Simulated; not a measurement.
A set of 12 reactions (redistribution), with CCSD(T)/CBS values in kJ/mol:

| reaction | ΔE |
| --- | --- |
| `[OH][Ge]([Cl])([Cl])[Cl]` + `[CH3][Zn][CH2]F` → `[OH][Ge]([F])([Cl])[Cl]` + `[CH3][Zn][CH2]Cl` | -41.3 |
| `[CH3][Al]([NH2])[Cl]` + `C[SiH](F)[SiH2]F` → `[CH3][Al]([NH2])[SiH2]F` + `C[SiH](F)Cl` | 49.4 |
| `O[SiH2][SiH](S)Cl` + `[OH][Cd][OH]` → `O[SiH2][SiH](O)Cl` + `[OH][Cd][SH]` | -120.0 |
| `FCCBS` + `CN[SiH2]Cl` → `CNBS` + `FCC[SiH2]Cl` | -51.9 |
| `[CH3][Al]([NH2])[Cl]` + `F[SiH2][CH2][AlH2]` → `[CH3][AlH][Cl]` + `N[SiH](F)[CH2][AlH2]` | 5.2 |
| `[CH3][AlH][SH]` + `[OH][GeH]([Cl])[CH2]Cl` → `[CH3][Al]([SH])[Cl]` + `[CH3][GeH]([OH])[Cl]` | -253.7 |
| `[Cl][GeH2][SeH]` + `BC[SiH3]` → `B[CH2][GeH2][Cl]` + `[SiH3][SeH]` | -3.5 |
| `CN(C)B(O)Br` + `[SiH3][O][GeH]` → `OB(Br)O[SiH3]` + `C[N](C)[GeH]` | -13.9 |
| `N[Si](O)(Cl)Br` + `C[S][Ge][F]` → `O[Si](F)(Cl)Br` + `C[S][Ge][NH2]` | -29.9 |
| `[CH3][Al]([NH2])[Cl]` + `[CH3][Al]1[CH2][CH2]1` → `[CH3][Al]([CH3])[NH2]` + `[Cl][Al]1[CH2][CH2]1` | 20.2 |
| `ClC[SiH2][SbH2]` + `S[CH2][GeH3]` → `ClC[SiH2][GeH3]` + `S[CH2][SbH2]` | 30.7 |
| `[Cl][InH][SeH]` + `C=C[SiH2]C=N` → `N=C[SiH2][SeH]` + `C=[CH][InH][Cl]` | 56.4 |

Program: an electronic-structure code. Geometries: PBE0-D4/def2-TZVP. ΔE: electronic, gas phase. CCSD(T)/CBS adds triple-zeta CCSD(T) − MP2 to the extrapolated MP2 energy (def2 sets, frozen cores). This one scheme is used for every species. DFT in def2-TZVPP. B3LYP here is the variant with VWN-RPA as its local correlation; programs differ in this. Elements past krypton have def2 core potentials. For Br, Cd, Ge, In, Sb, Se outer-core shells are correlated without core-valence functions, which leaves a few kJ/mol of doubt a bond. Scalar relativity is left out up to krypton. One conformer a species, not always the lowest. Close contacts that the SMILES don't draw, and that count in the energies: Al···F 2.03 Å in `N[SiH](F)[CH2][AlH2]`.

Problem. Give the mean, mean absolute and largest difference (level minus CCSD(T)/CBS, kJ/mol) for: r2SCAN-D4, ωB97M-V, PBE, r2SCAN, B3LYP, MP2/def2-TZVPP, SCS-MP2/def2-TZVPP, CCSD(T)/def2-TZVPP, HF/def2-QZVPP, MP2/def2-QZVPP, SCS-MP2/def2-QZVPP, HF/CBS(def2), MP2/CBS(def2), CCSD/CBS(def2). (Estimate.)

Solution. Computed: 
```csv
level,mean,mean absolute,largest
r2SCAN-D4,1.1,3.4,6.6
ωB97M-V,1.7,3.9,8.9
PBE,3.3,5.7,13.2
r2SCAN,0.9,3.3,6.2
B3LYP,3.3,4.6,10.5
MP2/def2-TZVPP,-0.9,1.8,-5.1
SCS-MP2/def2-TZVPP,0.3,1.4,4.4
CCSD(T)/def2-TZVPP,-0.1,1.0,-1.9
HF/def2-QZVPP,1.9,7.8,-28.6
MP2/def2-QZVPP,-0.9,2.0,-6.0
SCS-MP2/def2-QZVPP,0.3,1.4,3.9
HF/CBS(def2),1.9,7.8,-28.4
MP2/CBS(def2),-0.8,2.1,-7.0
CCSD/CBS(def2),0.2,1.5,-4.7
```

The largest T1 diagnostic in the set is 0.017, for `[OH][Cd][OH]` (customary mark 0.02).

CCSD(T)/CBS is a level of theory with its own doubt, and the functionals carry their triple-zeta basis error, so these figures describe this set and don't rank the functionals.

Wall times of runs on species here (5 to 13 atoms): PBE0-D4/def2-TZVPP single point (46 runs), 0.5 to 5.5 s each on 2 to 4 threads, plus one NVIDIA H100 GPU for one of the runs; B97M-V/def2-TZVPP single point (31 runs), 1.4 to 16 s each on 2 to 4 threads; wB97M-V/def2-TZVPP single point (46 runs), 1.6 to 21 s each on 2 to 4 threads, plus one NVIDIA H100 GPU for one of the runs; CCSD(T)/def2-QZVPP single point (4 runs), 20 to 32 s each on one NVIDIA H100 GPU, with 2 threads; PBE0-D4/def2-TZVP relaxation (46 runs), 6.5 to 85 s each on 2 to 4 threads, plus one NVIDIA H100 GPU for 4 of the runs; PBE0-D4/def2-TZVP vibrational analysis (30 runs), 11 s to 11 min each on 2 to 4 threads, plus one NVIDIA H100 GPU for 2 of the runs. They ran on various AMD EPYC, Arm Neoverse and Intel Xeon processors (where recorded). Some hosts and some GPUs were shared, so the times are rough. The program was a development build.
